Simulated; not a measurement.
C IV, configuration [He] 2s1.

Calculated with a radial shooting solver on a logarithmic mesh with Libxc functionals: scalar-relativistic Kohn-Sham, PBE, spin-unpolarised, spherical densities, finite nucleus; Fermi nuclear charge, rms radius 2.4702 fm; without spin polarisation the odd electron is poorly described.

Energy parts (eV):
| part | energy |
|---|---|
| total | -944.422 |
| kinetic | 943.599 |
| electron-nucleus | -2035.547 |
| Hartree | 253.845 |
| exchange-correlation | -106.318 |

Orbitals (lengths in bohr, moments of r in powers of bohr):
orbital,occ.,eigenvalue (eV),<1/r>,<r^2>
1s,2,-331.8836,5.666,0.09810
2s,1,-56.1059,1.135,1.927

The highest occupied level is 2s at -56.106 eV. The electron density at the nucleus is 129.8 e/bohr^3 (large components only).

Timing: the run behind this took 0.03 s of wall time on one thread (processor not recorded).
